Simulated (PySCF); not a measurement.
Isomers of C6H10N2OSi, one GFN2-xTB conformer each. Single-point energies are computed at PBE0/pcSseg-1 (PySCF, gas phase, no added dispersion term), electronic only.

| SMILES | GFN2-xTB relative energy (kcal/mol) |
| --- | --- |
| C=C(C#N)CN[SiH2]C(C)=O | 91.5 |
| CN[SiH2]Oc1ccccn1 | 0.0 |
| C=C[C@@H](/C=N/C)O[SiH2]C#N | 81.4 |
| CC(=O)N([SiH2]C#N)C1CC1 | 61.5 |
| CC(=O)[SiH2]NC/C=C\C#N | 91.4 |
| C=C([SiH2]N)C(=O)CCC#N | 87.3 |
| C=CCN([SiH2]C#N)C(C)=O | 69.1 |

Conformers: `[CH2:1]=[C:2]([C:3]#[N:4])[CH2:5][NH:6][SiH2:7][C:8]([CH3:9])=[O:10]` with C1–C2–C5–N6 0°, C2–C5–N6–Si7 -91°, C5–N6–Si7–C8 169°, N6–Si7–C8–C9 168°; `[CH3:1][NH:2][SiH2:3][O:4][c:5]1[cH:6][cH:7][cH:8][cH:9][n:10]1` with C1–N2–Si3–O4 177°, N2–Si3–O4–C5 176°, Si3–O4–C5–C6 180°; `[CH2:1]=[CH:2][C@@H:3](/[CH:4]=[N:5]/[CH3:6])[O:7][SiH2:8][C:9]#[N:10]` with C1–C2–C3–C4 -111°, C2–C3–C4–N5 -103°, C2–C3–O7–Si8 -174°, C3–O7–Si8–C9 59°; `[CH3:1][C:2](=[O:3])[N:4]([SiH2:5][C:6]#[N:7])[CH:8]1[CH2:9][CH2:10]1` with C1–C2–N4–Si5 177°, C2–N4–Si5–C6 70°, C2–N4–C8–C9 -142°; `[CH3:1][C:2](=[O:3])[SiH2:4][NH:5][CH2:6]/[CH:7]=[CH:8]\[C:9]#[N:10]` with C1–C2–Si4–N5 164°, C2–Si4–N5–C6 173°, Si4–N5–C6–C7 -87°, N5–C6–C7–C8 127°; `[CH2:1]=[C:2]([SiH2:3][NH2:4])[C:5](=[O:6])[CH2:7][CH2:8][C:9]#[N:10]` with C1–C2–Si3–N4 177°, C2–Si3–N4–H 43° and -179°, C1–C2–C5–O6 125°, C2–C5–C7–C8 145°, C5–C7–C8–C9 -73°; `[CH2:1]=[CH:2][CH2:3][N:4]([SiH2:5][C:6]#[N:7])[C:8]([CH3:9])=[O:10]` with C1–C2–C3–N4 -117°, C2–C3–N4–Si5 83°, C3–N4–Si5–C6 -108°, C3–N4–C8–C9 -5°.

What does PBE0/pcSseg-1 give for the same structures?

```json
{"SMILES": "CN[SiH2]Oc1ccccn1", "PBE0/pcSseg-1 E (Eh)": "-708.26596", "PBE0/pcSseg-1 (kcal/mol)": "0.0", "GFN2-xTB (kcal/mol)": "0.0", "point group": "–"}
{"SMILES": "C=CCN([SiH2]C#N)C(C)=O", "PBE0/pcSseg-1 E (Eh)": "-708.20831", "PBE0/pcSseg-1 (kcal/mol)": "36.2", "GFN2-xTB (kcal/mol)": "69.1", "point group": "C1"}
{"SMILES": "CC(=O)N([SiH2]C#N)C1CC1", "PBE0/pcSseg-1 E (Eh)": "-708.20801", "PBE0/pcSseg-1 (kcal/mol)": "36.4", "GFN2-xTB (kcal/mol)": "61.5", "point group": "C1"}
{"SMILES": "C=C([SiH2]N)C(=O)CCC#N", "PBE0/pcSseg-1 E (Eh)": "-708.19204", "PBE0/pcSseg-1 (kcal/mol)": "46.4", "GFN2-xTB (kcal/mol)": "87.3", "point group": "C1"}
{"SMILES": "C=C(C#N)CN[SiH2]C(C)=O", "PBE0/pcSseg-1 E (Eh)": "-708.17373", "PBE0/pcSseg-1 (kcal/mol)": "57.9", "GFN2-xTB (kcal/mol)": "91.5", "point group": "C1"}
{"SMILES": "CC(=O)[SiH2]NC/C=C\\C#N", "PBE0/pcSseg-1 E (Eh)": "-708.17317", "PBE0/pcSseg-1 (kcal/mol)": "58.2", "GFN2-xTB (kcal/mol)": "91.4", "point group": "C1"}
{"SMILES": "C=C[C@@H](/C=N/C)O[SiH2]C#N", "PBE0/pcSseg-1 E (Eh)": "-708.17040", "PBE0/pcSseg-1 (kcal/mol)": "60.0", "GFN2-xTB (kcal/mol)": "81.4", "point group": "C1"}
```

Both levels put the same isomer lowest; measured from each level's own lowest isomer, the values differ by up to 40.9 kcal/mol (C=C([SiH2]N)C(=O)CCC#N: 87.3 against 46.4). As drawn, the lowest has an aromatic ring and an N–H bond, which the highest lacks; the highest has a C≡N group, a C=N bond and an Si–C bond, which the lowest lacks. Neighbours under 2.5 kcal/mol apart (C=CCN([SiH2]C#N)C(C)=O and CC(=O)N([SiH2]C#N)C1CC1; C=C(C#N)CN[SiH2]C(C)=O and CC(=O)[SiH2]NC/C=C\C#N; CC(=O)[SiH2]NC/C=C\C#N and C=C[C@@H](/C=N/C)O[SiH2]C#N) can change places with a better method, another conformer or zero-point energy.

Which frontier levels, dipoles and rotational constants go with these structures?

```tsv
SMILES	HOMO (eV, PBE0/pcSseg-1)	LUMO (eV)	dipole (D)	A, B, C (MHz)
CN[SiH2]Oc1ccccn1	-6.58	-0.74	1.21	4466, 528.6, 476.9
C=CCN([SiH2]C#N)C(C)=O	-7.92	-0.52	6.29	1255, 999.1, 706.2
CC(=O)N([SiH2]C#N)C1CC1	-7.91	-0.37	6.46	1480, 966.2, 740.2
C=C([SiH2]N)C(=O)CCC#N	-7.53	-1.72	4.05	2347, 617.7, 543.5
C=C(C#N)CN[SiH2]C(C)=O	-7.22	-1.37	4.37	3472, 444.3, 427.4
CC(=O)[SiH2]NC/C=C\C#N	-7.04	-1.52	2.55	2717, 456.8, 419.2
C=C[C@@H](/C=N/C)O[SiH2]C#N	-7.37	-1.16	2.10	1152, 981.7, 592.2
```

Cost: 7 timed runs behind this (PBE0/pcSseg-1 NMR shielding; inputs of 20 atoms) took 47 s to 1.9 min of wall time each (median 96 s), on one thread of Arm Neoverse N1 or Arm Neoverse V2. The hosts were shared, so the times are rough.
